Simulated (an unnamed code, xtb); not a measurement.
# C6H3FO: 4 structures ranked

4 gas-phase structures of C6H3FO, from a drawn sample of its isomers (lower ones may exist). Each was relaxed with GFN2-xTB:

A. `C#Cc1ccc(F)o1`, a singlet
B. `C#Cc1cc(F)co1`, a singlet
C. `C#CC1=C(F)CC1=O`, a singlet
D. `C#Cc1ccoc1F`, a singlet

**Question.** Estimate their order in r2SCAN-D4/def2-SVP energy at these geometries, lowest first.

**Answer.** Calculated order at r2SCAN-D4/def2-SVP: A (0.0), D (1.4), B (4.2), C (16.9) kcal/mol.

Energies above the lowest of each column, in kcal/mol; the last columns are at PBE0-D3(BJ)/def2-SVP geometries (a dash: not run or not comparable):

```
structure  GFN2-xTB  HF/STO-3G  r2SCAN-D4/def2-SVP  PBE0-D3(BJ)/def2-SVP  CCSD(T)/def2-SVP + ΔMP2/def2-TZVPP
        A       0.0        0.1                 0.0                   0.0                                 0.0
        D       1.1        0.0                 1.4                   0.9                                 0.5
        B       0.9        4.6                 4.2                   4.5                                 3.8
        C      31.0       29.5                16.9                  16.4                                   –
```

Every level run on A puts it lowest or level with the lowest. Frequencies (GFN2-xTB) were run for A, B, D alone. ΔMP2 is the change of the MP2 energy from the smaller to the larger basis.

Over these structures GFN2-xTB departs from r2SCAN-D4/def2-SVP by 5.7 kcal/mol on average once a common shift is removed. The r2SCAN-D4/def2-SVP energy: about 2.1 s on a shared host (unnamed code).

Hardware used for the timed runs behind this: 2 threads of Intel Xeon at 2.7 GHz. The machines were shared with other jobs. The unnamed code was a development build.
